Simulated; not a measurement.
Values are calculated unless marked as measured or tabulated.
All-electron atom: U+ in [Rn] 5f1.25 7s2 7p1.75 (fractional occupations, a model configuration). Code: a radial shooting solver on a logarithmic mesh with Libxc functionals. Model: Dirac Kohn-Sham, PBE, spin-unpolarised, spherical densities, finite nucleus; open shells are shared between the two j in proportion to 2j + 1; Fermi nuclear charge, rms radius 5.8571 fm.

X-ray form factor f0, the Fourier transform of the density (f0(0) = 91):

sin(theta)/lambda (1/angstrom)  f0 (electrons)
0.05                                    89.210
0.1                                     85.151
0.15                                    80.720
0.2                                     76.526
0.25                                    72.494
0.3                                     68.587
0.4                                     61.442
0.5                                     55.415
0.6                                     50.296
0.8                                     41.914
1                                       35.442
1.25                                    29.228
1.5                                     24.347
2                                       17.740

The run behind this took 0.16 s of wall time on one thread (processor not recorded).
